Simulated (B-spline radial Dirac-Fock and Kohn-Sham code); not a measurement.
**Ionisation of each subshell: S²⁺**

System: sulfur as S²⁺, configuration [Ne] 3s2 3p2, inside a Watson sphere of charge -2 and radius 2.2 Å (a model of the Madelung potential; inside it an electron's potential energy is raised by 13.1 eV); nuclear rms radius 3.2611 fm (A = 32).

Model: relaxed Dirac-Fock hole states (ΔSCF) with Breit and QED corrections and a finite nucleus. Program: a radial finite-basis atomic code. Correlation energy is missing from these numbers. Energies are counted from the vacuum level.

All terms are in eV, carry their sign (relaxation lowers the binding energy) and add up to the binding energy; ⟨r⟩ is the mean radius of the orbital in the initial state.

```csv
subshell,−ε (Koopmans),relaxation,Breit,self-energy,vacuum polarisation,binding energy,⟨r⟩ (bohr)
1s,2525.7,-26.44,-1.59,-0.71,0.05,2497.0,0.097
2s,259.2,-6.01,-0.07,-0.06,0.00,253.1,0.473
2p1/2,195.4,-7.11,-0.12,0.01,0.00,188.2,0.439
2p3/2,194.1,-7.01,-0.07,0.01,0.00,187.1,0.441
3s,32.25,-0.59,-0.01,-0.01,0.00,31.65,1.592
3p,20.66,-0.43,-0.01,0.00,0.00,20.22,1.781
```

For the deepest level, K (1s), the Breit terms make up -0.064 % of the binding energy, QED -0.027 % and orbital relaxation -1.059 %.

Spin-orbit splittings: 2p 1.16 eV.

Values without a named source are computed, but for edge energies of neutral atoms, which are taken from tables.
